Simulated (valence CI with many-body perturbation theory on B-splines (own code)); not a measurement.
Values are calculated unless marked as measured or tabulated.
**Energy levels of Fl XXXIII**

Level of theory: valence CI with perturbative core correlation (CI+MBPT): four valence electrons over a frozen Dirac-Fock core [Xe] 4f14 5d10, radial functions for each j: 8 s, 8 p, 9 d, 9 f, 6 g, 3 h, 2 i, with the one-electron correlation potential Σ1 (screened to all orders), the two-electron term Σ2, the three-electron term Σ3, Breit, model QED; selected single and double excitations, second order for the rest (own B-spline code, finite nucleus).

The last digits are not significant, and no measured levels were compared; by estimate large intervals hold to a few tenths of a per cent, small ones and those within an open d or f shell to about a per cent. Core correlation moves these levels by up to 15000 cm⁻¹, and in measured spectra 5 to 20 % of such shifts remained as error; rates that hang on mixing are uncertain with them. The start configuration was taken from a lighter ion of the sequence.

Levels 1 to 45 of 65, with energies above the lowest level, (5f5/2^4) J=4. "Leading %" is the weight of the configuration and term that name the level; weights of strongly mixed levels are sums over their largest components and can fall short. In the jj column 3d3/2^4 stands for four electrons in 3d with j = 3/2.

```csv
No.,Configuration,Term,J,E (eV),Leading %,Second component,Leading jj,g
1,5f⁴,⁵I,4,0.000,41,38 % 5f⁴ ³H,5f5/2^4 (94 %),0.770
2,5f⁴,³F,2,2.606,38,17 % 5f⁴ ³D,5f5/2^4 (98 %),0.855
3,5f⁴,⁵I,5,7.897,70,24 % 5f⁴ ³H,5f5/2^3 5f7/2 (96 %),0.943
4,5f⁴,³P,0,8.277,58,30 % 5f⁴ ⁵D,5f5/2^4 (96 %),
5,5f⁴,⁵I,4,9.497,34,20 % 5f⁴ ³G,5f5/2^3 5f7/2 (92 %),0.957
6,5f⁴,⁵F,1,9.955,60,33 % 5f⁴ ³D,5f5/2^3 5f7/2 (98 %),0.253
7,5f⁴,³K,6,10.407,41,32 % 5f⁴ ⁵I,5f5/2^3 5f7/2 (90 %),0.973
8,5f⁴,³G,3,10.844,44,25 % 5f⁴ ⁵F,5f5/2^3 5f7/2 (98 %),0.963
9,5f⁴,⁵G,2,10.950,41,16 % 5f⁴ ³D,5f5/2^3 5f7/2 (98 %),0.774
10,5f⁴,³L,7,10.956,37,35 % 5f⁴ ³K,5f5/2^3 5f7/2 (95 %),0.988
11,5f⁴,⁵G,3,11.245,39,30 % 5f⁴ ³F,5f5/2^3 5f7/2 (98 %),1.064
12,5f⁴,³M,8,11.329,33,26 % 5f⁴ ¹L,5f5/2^3 5f7/2 (97 %),0.999
13,5f⁴,³P,2,12.038,30,22 % 5f⁴ ⁵S,5f5/2^3 5f7/2 (94 %),1.324
14,5f³6s,⁵I°,4,12.998,65,30 % 5f³6s ³H°,5f5/2^3 6s (95 %),0.680
15,5f⁴,³G,5,13.113,24,23 % 5f⁴ ³I,5f5/2^3 5f7/2 (94 %),1.058
16,5f⁴,³F,4,14.525,27,22 % 5f⁴ ¹G,5f5/2^3 5f7/2 (92 %),1.122
17,5f³6s,⁵I°,5,14.614,32,26 % 5f³6s ³I°,5f5/2^3 6s (95 %),0.950
18,5f⁴,⁵D,1,15.597,62,38 % 5f⁴ ³P,5f5/2^3 5f7/2 (97 %),1.496
19,5f⁴,⁵G,4,16.711,24,18 % 5f⁴ ³H,5f5/2^3 5f7/2 (80 %),1.101
20,5f³6s,³D°,1,16.857,44,41 % 5f³6s ⁵F°,5f5/2^3 6s (95 %),0.420
21,5f⁴,³H,6,17.181,26,22 % 5f⁴ ¹I,5f5/2^3 5f7/2 (70 %),1.050
22,5f³6s,³D°,2,17.526,30,21 % 5f³6s ⁵F°,5f5/2^3 6s (95 %),1.157
23,5f⁴,⁵I,6,17.545,40,32 % 5f⁴ ³K,5f5/2^2 5f7/2^2 (72 %),1.017
24,5f⁴,³G,5,18.082,26,22 % 5f⁴ ⁵G,5f5/2^3 5f7/2 (74 %),1.133
25,5f⁴,⁵D,2,18.158,40,14 % 5f⁴ ³F,5f5/2^3 5f7/2 (75 %),1.284
26,5f⁴,⁵D,3,18.191,26,24 % 5f⁴ ³F,5f5/2^3 5f7/2 (80 %),1.162
27,5f⁴,⁵I,7,18.816,50,34 % 5f⁴ ³L,5f5/2^2 5f7/2^2 (91 %),1.050
28,5f³6s,⁵G°,2,19.014,50,32 % 5f³6s ³F°,5f5/2^3 6s (93 %),0.567
29,5f⁴,³M,8,19.530,39,30 % 5f⁴ ⁵I,5f5/2^2 5f7/2^2 (94 %),1.066
30,5f⁴,³H,4,19.621,27,20 % 5f⁴ ⁵F,5f5/2^2 5f7/2^2 (96 %),1.003
31,5f⁴,³G,5,19.908,17,17 % 5f⁴ ³I,5f5/2^2 5f7/2^2 (91 %),1.072
32,5f³6s,³F°,3,20.000,25,24 % 5f³6s ⁵G°,5f5/2^3 6s (92 %),1.045
33,5f⁴,⁵F,2,20.023,56,32 % 5f⁴ ¹D,5f5/2^2 5f7/2^2 (96 %),0.973
34,5f⁴,³G,3,20.226,45,27 % 5f⁴ ⁵F,5f5/2^2 5f7/2^2 (98 %),0.958
35,5f⁴,³P,1,20.757,62,24 % 5f⁴ ⁵F,5f5/2^2 5f7/2^2 (98 %),1.015
36,5f⁴,⁵S,2,20.972,38,24 % 5f⁴ ¹D,5f5/2^2 5f7/2^2 (89 %),1.294
37,5f⁴,³M,9,21.376,73,27 % 5f⁴ ³L,5f5/2^2 5f7/2^2 (100 %),1.035
38,5f⁴,³F,4,21.476,43,18 % 5f⁴ ⁵F,5f5/2^2 5f7/2^2 (95 %),1.202
39,5f⁴,³L,8,21.589,61,33 % 5f⁴ ¹L,5f5/2^2 5f7/2^2 (98 %),1.013
40,5f⁴,³P,0,21.834,89,10 % 5f⁴ ⁵D,5f5/2^2 5f7/2^2 (98 %),
41,5f⁴,³H,5,21.954,42,22 % 5f⁴ ³I,5f5/2^2 5f7/2^2 (92 %),1.042
42,5f⁴,³F,2,21.975,38,27 % 5f⁴ ⁵G,5f5/2^2 5f7/2^2 (96 %),0.750
43,5f⁴,³I,6,22.155,49,30 % 5f⁴ ³H,5f5/2^2 5f7/2^2 (96 %),1.034
44,5f⁴,⁵G,4,22.557,25,20 % 5f⁴ ³G,5f5/2^2 5f7/2^2 (80 %),1.047
45,5f³6s,⁵I°,6,22.583,71,14 % 5f³6s ³I°,5f5/2^2 5f7/2 6s (96 %),1.070
```

Where two levels of one J and parity lie close, their mixing, g and order are uncertain.

The ionisation energy to 5f³ ⁴I°9/2 of the next ion comes out as 931.51 eV. All 65 levels together are meant to be complete up to 26.260 eV.

Run time: the calculation behind this took 7.2 min on one thread of Arm Neoverse V1. The host was shared with other jobs.
